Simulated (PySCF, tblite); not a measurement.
Isomers of C6H12OSi2. Method: GFN2-xTB as coded in tblite; computed harmonic values from a numerical Hessian at the method's own geometry, unscaled. Against measured fundamentals such values can be off by several per cent, at times by over 20. Modes of hydrogen on silicon can be 10 to 20 % off. One conformer each.

Electronic energies: PBE0/pcSseg-1 single points on the GFN2-xTB geometries (PySCF, gas phase).

```csv
SMILES,"electronic energy, lowest = 0 (kcal/mol)"
CC[Si@H]1C(=O)C=C1C[SiH3],66.4
CCC1=C(CC=O)[SiH2][SiH2]1,71.1
CC1=C2[SiH2]O[SiH2][C@H]2CC1,0.0
CCC1=C([SiH2]C=O)C[SiH2]1,82.6
```

Question: How do GFN2-xTB zero-point energies change the relative energies?

Answer: 
| SMILES | ZPE (kcal/mol) | of it from modes above 1550 cm⁻¹ | electronic (kcal/mol) | with ZPE, lowest = 0 (kcal/mol) | lowest mode (cm⁻¹) | rings |
| --- | --- | --- | --- | --- | --- | --- |
| CC1=C2[SiH2]O[SiH2][C@H]2CC1 | 100.3 | 49.5 | 0.0 | 0.0 | 81 | 2 |
| CC[Si@H]1C(=O)C=C1C[SiH3] | 97.1 | 52.1 | 66.4 | 63.2 | 31 | 1 |
| CCC1=C(CC=O)[SiH2][SiH2]1 | 97.2 | 51.2 | 71.1 | 67.9 | 26 | 1 |
| CCC1=C([SiH2]C=O)C[SiH2]1 | 96.6 | 51.4 | 82.6 | 78.9 | 22 | 1 |

The zero-point energies span 3.7 kcal/mol, from `CCC1=C([SiH2]C=O)C[SiH2]1` to `CC1=C2[SiH2]O[SiH2][C@H]2CC1`. The order is unchanged.

Question: And how do the electronic energies of GFN2-xTB itself compare?

Answer: `CC1=C2[SiH2]O[SiH2][C@H]2CC1` 0.0; `CC[Si@H]1C(=O)C=C1C[SiH3]` 108.4; `CCC1=C(CC=O)[SiH2][SiH2]1` 110.6; `CCC1=C([SiH2]C=O)C[SiH2]1` 119.3 kcal/mol, lowest = 0. Against the energies above, taken from the same isomer `CC1=C2[SiH2]O[SiH2][C@H]2CC1`, the largest difference is 42.0 kcal/mol.

Question: What do entropy and thermal enthalpy add at 298.15 K and 1 bar (rigid rotor, harmonic oscillator, one conformer each)?

Answer: 
| SMILES | point group | symmetry number | S (cal/(mol K)) | H − H(0) (kcal/mol) | ZPE + H − H(0) − TS (kcal/mol) |
| --- | --- | --- | --- | --- | --- |
| CC1=C2[SiH2]O[SiH2][C@H]2CC1 | C1 | 1 | 98.9 | 7.22 | 78.0 |
| CC[Si@H]1C(=O)C=C1C[SiH3] | C1 | 1 | 113.4 | 8.54 | 71.9 |
| CCC1=C(CC=O)[SiH2][SiH2]1 | C1 | 1 | 111.4 | 8.45 | 72.4 |

Not tabulated: `CCC1=C([SiH2]C=O)C[SiH2]1` (lowest mode only 22 cm⁻¹).

Wall-clock times with 21 atoms in the input: PBE0/pcSseg-1 NMR shielding in PySCF (4 runs), 75 s to 2.6 min each. They ran on one thread of various Arm Neoverse and Intel Xeon processors. The hosts were shared with other jobs.
